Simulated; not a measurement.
A nudged elastic band was laid between two geometries of CH₆N₂Si (10 atoms, charge 0, multiplicity 1).

These are results of an electronic-structure code, RKS PBE-D4/STO-3G, not measurements.

```
movable images  : 7
climbing image  : yes
spring          : 5.0 eV/Å²
optimiser       : quadratic models (default)
start path      : through a guess of the saddle point
force threshold : 0.05 eV/Å
iteration limit : 60
end points      : relaxed
```

Initial state:

```xyz
10
Properties=species:S:1:pos:R:3
C -1.697 0.864 -0.362
N -0.703 0.225 -0.934
Si 0.306 -0.775 0.250
N 2.030 -0.314 0.226
H -2.360 1.506 -0.989
H -1.986 0.847 0.722
H -0.183 -0.622 1.620
H 0.213 -2.157 -0.202
H 2.361 -0.345 -0.783
H 2.101 0.721 0.456
```

Final state:

```xyz
10
Properties=species:S:1:pos:R:3
C -1.799 0.834 -0.411
N -0.784 0.204 -0.954
Si 0.311 -0.634 0.255
N 1.898 0.189 0.092
H -2.517 1.369 -1.076
H -2.054 0.910 0.679
H -0.111 -0.493 1.648
H 0.276 -2.053 -0.118
H 2.291 -0.070 -0.862
H 2.572 -0.306 0.751
```

(1) What changes between the two ends?

(2) What energy profile does the band end with?

(3) What is the geometry of the highest image?

(4) What are the harmonic wavenumbers there?

Answers

(1) No bond is made or broken. The height of N4 over the plane of its neighbours goes from 0.47 to -0.49 Å.

(2) It converged. The highest image is number 6 of 0 to 8, 0.172 eV above the first end and 0.052 eV above the last; the last end lies 0.120 eV above the first. A vibrational analysis at the climbing image gives one clearly imaginary mode, 322i cm⁻¹: a first-order saddle point. Limits of this set-up: minimal basis.

```csv
image,path coordinate (Å),energy (eV),height of N4 over the plane of its neighbours (Å)
0,0.00,0.000,0.47
1,0.18,0.002,0.47
2,0.36,0.013,0.43
3,0.54,0.048,0.34
4,0.72,0.107,0.17
5,0.90,0.154,-0.01
6,1.08,0.172,-0.20
7,1.54,0.132,-0.46
8,1.99,0.120,-0.49
```

(3) 
```xyz
10
Properties=species:S:1:pos:R:3
C -1.815 0.845 -0.366
N -0.817 0.252 -0.976
Si 0.307 -0.665 0.167
N 1.911 -0.047 0.001
H -2.557 1.420 -0.971
H -2.035 0.854 0.734
H -0.096 -0.506 1.565
H 0.192 -2.057 -0.269
H 2.558 -0.427 -0.717
H 2.435 0.279 0.836
```

(4) 322i, 72, 141, 268, 341, 592, 650, 688, 812, 901, 986, 1028, 1037, 1044, 1222, 1559, 1732, 1746, 2534, 2584, 3131, 3291, 3648, 3827 cm⁻¹.

The run took 3.9 min on 1 thread of Arm Neoverse V1, with other jobs on the host, peak memory 0.2 GiB.
